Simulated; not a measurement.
Calculated with an electronic-structure code (gas phase, PBE0-D4/def2-TZVP geometries, no zero-point term in ΔE). CBS: MP2 limit from def2 TZ/QZ plus the TZ coupled-cluster correction, frozen cores. DFT in def2-TZVPP. For Se outer-core shells are correlated without core-valence functions, which leaves a few kJ/mol of doubt a bond. Scalar relativity is left out up to krypton. Each species was taken in one conformer, which may not be the lowest.

Consider the redistribution: `[NH2][Zn][SH]` + `C[Se][SiH2]O` → `[NH2][Zn][OH]` + `C[Se][SiH2]S`.

Q: Is it downhill or uphill in electronic energy at CCSD(T)/CBS, and by how much? (Estimate.)

A: The calculation gave: Uphill: ΔE = +83.3 kJ/mol.

Q: What do these levels give: r2SCAN-D4, PBE, r2SCAN, CCSD/def2-TZVPP, CCSD(T)/def2-TZVPP, HF/CBS(def2)? (Estimate.)

A: Computed: r2SCAN-D4 82.5, PBE 74.8, r2SCAN 83.1, CCSD/def2-TZVPP 86.1, CCSD(T)/def2-TZVPP 82.4, HF/CBS(def2) 108.1 kJ/mol.

Largest T1 diagnostic among the species: 0.017.

The D4 term adds −4.3 kJ/mol with B3LYP and −2.4 kJ/mol with PBE0; it sums over pairs of atoms, weighted by their polarisabilities, and B3LYP, whose exchange is more repulsive, gets the larger term. In def2-TZVPP, CCSD(T) changes the Hartree–Fock value by −26.4 kJ/mol (the triples alone add −3.7 kJ/mol) and MP2 changes it by −29.6 kJ/mol. From PBE to PBE0 (25 % exact exchange), in def2-TZVPP and without D4, ΔE moves by +8.9 kJ/mol.

B3LYP here is the variant with VWN-RPA as its local correlation; programs differ in this.

Wall times of runs on species here (6 to 10 atoms): PBE0-D4/def2-TZVPP single point (4 runs), 1.4 to 4.3 s each; r2SCAN-D4/def2-TZVPP single point (4 runs), 2.7 to 6.5 s each; PBE0-D4/def2-TZVP vibrational analysis (2 runs), 34 to 65 s each; CCSD(T)/def2-TZVPP single point (2 runs), 2 to 2.9 min each. They ran on 4 threads of Arm Neoverse V1 or Arm Neoverse V2 (where recorded). Some hosts were shared, so the times are rough. The program was a development build.
